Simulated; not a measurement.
Reactions of `[SiH3]P`.

Isolated molecules relaxed with PBE0-D4/def2-TZVP; ΔE leaves out vibrations. CCSD(T)/CBS adds triple-zeta CCSD(T) − MP2 to the extrapolated MP2 energy (def2 sets, frozen cores). This one scheme is used for every species. DFT in def2-TZVPP. For Se outer-core shells are correlated without core-valence functions, which leaves a few kJ/mol of doubt a bond. Scalar relativity is left out up to krypton. Each species was taken in one conformer, which may not be the lowest.

| reaction | CCSD(T)/CBS(def2) (eV) |
| --- | --- |
| `[SiH3]P` + `[SiH3]C[SeH]` → `[SiH3]C[Se][SiH3]` + PH₃ | ? |
| `[SiH3]P` + `[SeH][SiH2][SeH]` → `P[Se][SiH2][SeH]` + SiH₄ | 0.00 |
| `[SiH3]P` + `C1CCC1` → `[SiH3]C1CCC1` + PH₃ | 0.27 |
| `[SiH3]P` + `N=CO` → `O/C=N/[SiH3]` + PH₃ | -0.28 |
| `[SiH3]P` + `CCCOC` → `COC[SiH2]P` + `CC` | ? |
| `[SiH3]P` + `OC[SiH2]O` → `OC[SiH2]O[SiH3]` + PH₃ | ? |
| `[SiH3]P` + `O[SiH](F)F` → `F[SiH](F)O[SiH3]` + PH₃ | -0.87 |
| `[SiH3]P` + `N=C=O` → `O=C=N[SiH3]` + PH₃ | -0.69 |
| `[SiH3]P` + `PBS` → `PBSP` + SiH₄ | 0.17 |
| `[SiH3]P` + `N=C=O` → `O=C=NP` + SiH₄ | 0.33 |

**Question.** Fill in the missing values. (Estimate.)

**Answer.** Computed: `[SiH3]P` + `[SiH3]C[SeH]` → `[SiH3]C[Se][SiH3]` + PH₃: -0.41 eV; `[SiH3]P` + `CCCOC` → `COC[SiH2]P` + `CC`: -0.13 eV; `[SiH3]P` + `OC[SiH2]O` → `OC[SiH2]O[SiH3]` + PH₃: -0.93 eV.

Largest T1 diagnostic: 0.018, for `N=C=O`.

Wall times of runs on species here (4 to 15 atoms): PBE0-D4/def2-TZVPP single point (23 runs), 0.45 to 19 s each; PBE0-D4/def2-TZVP vibrational analysis (20 runs), 8.5 s to 7.7 min each. They ran on 2 to 4 threads of various AMD EPYC, Arm Neoverse and Intel Xeon processors (where recorded). Some hosts were shared with other jobs. The program was a development build.
